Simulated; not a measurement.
PBE against B3LYP (VWN5) for ClH5OSi2 (SMILES [SiH3]O[SiH2]Cl), multiplicity 1. Each level is taken at its own relaxed geometries (where no basis is named, def2-TZVP; correlated levels with the program's default frozen cores; DFT functionals carry a dispersion term only where D3 is named).

The structure compared is the lowest at B3LYP (VWN5) among those that both levels reach and that pass the checks made (modes over 15 cm⁻¹, clear bonding, no singlet with degenerate open orbitals and, where defined, T1 under 0.022 for singlets or 0.03 for open shells and <S²> within 0.1 of the pure value). Its geometry at B3LYP (VWN5):

```xyz
9

Si     1.6102    -0.0241    -0.0703
O      0.0328    -0.3989     0.2085
Si    -1.5589    -0.0937     0.2171
Cl    -2.1353     0.8117    -1.5501
H      2.4359    -1.1452     0.4261
H      1.9663     1.2181     0.6534
H      1.8340     0.1647    -1.5203
H     -1.8969     0.8355     1.3110
H     -2.2881    -1.3680     0.3244
```
Charge 0, spin multiplicity 1.

```csv
quantity,PBE,B3LYP (VWN5),MP2,PBE − B3LYP (VWN5)
mean Cl–Si bond (Å),2.069,2.068,2.055,+0.002
mean O–Si bond (Å),1.650,1.633,1.639,+0.017
mean Si–H bond (Å),1.491,1.477,1.473,+0.014
highest mode (cm⁻¹),2211,2275,2344,-64
harmonic zero-point energy (kcal/mol),29.82,30.83,31.65,-1.01
```

The ab initio and DFT runs are restricted. MP2 started from a stationary point reached with B3LYP (VWN5)/def2-TZVP. Only some starts were tried; other isomers or loose complexes may lie lower. Modes are matched by rank, not by symmetry. 

B3LYP (VWN5) is itself an approximate functional, so these are differences between two approximations. Differences are taken before rounding.
Bonds are judged by distance (1.2 times the sum of covalent radii, 1.32 for bridging hydrogen, 1.5 where pieces are held stiffly; atoms across a flat four-ring of two O, N, S or halogen bridges, and doubly bridged s-block atoms, are not joined).
